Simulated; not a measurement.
C$_{8}$H$_{6}$O (`c1ccc2occc2c1`). Total charge 0; spin multiplicity 1.

Z-matrix (Å, degrees):
```
C
C 1 1.382
C 1 1.399 2 121.4
H 1 1.084 2 119.5 3 -180.0
C 2 1.394 1 118.4 3 -0.0
H 2 1.084 1 120.8 3 180.0
C 3 1.385 1 121.3 2 0.0
H 3 1.084 1 119.3 2 180.0
C 5 1.399 2 118.9 1 0.0
C 5 1.435 2 135.9 1 -180.0
H 7 1.083 3 122.2 1 180.0
O 9 1.357 5 110.3 2 -180.0
C 10 1.348 5 105.8 2 -180.0
H 10 1.078 5 128.0 2 -0.0
H 13 1.078 10 132.3 5 180.0
```

What are the harmonic wavenumbers in cm⁻¹ at PBE0-D4/def2-TZVP (finite differences of forces, unscaled)? (An estimate is asked.)

The program gave: 219, 254, 410, 431, 550, 587, 606, 623, 752, 766, 788, 789, 870, 874, 877, 918, 939, 964, 1042, 1073, 1132, 1164, 1178, 1211, 1295, 1302, 1375, 1415, 1496, 1522, 1597, 1655, 1684, 3192, 3203, 3214, 3225, 3268, 3292.

Is this a minimum?

Yes, all 39 modes are real.

Give the ideal-gas thermochemistry at 298.15 K and 1 bar (rigid rotor, harmonic oscillator; point group Cs, symmetry number 1).

Zero-point energy 309.6 kJ/mol; H(298) − E = 327.6 kJ/mol; entropy 325.8 J/(mol·K), of which translation 168.4, rotation 117.6, vibration 39.9; G(298) − E = 230.5 kJ/mol.

Wall times of runs on this molecule (15 atoms): PBE0-D4/def2-TZVP relaxation, 28 s; PBE0-D4/def2-TZVP vibrational analysis, 3.5 min. They ran on one NVIDIA H100 GPU, with 2 threads of AMD EPYC 7R13. The hosts and some GPUs were shared, and the program was a development build.
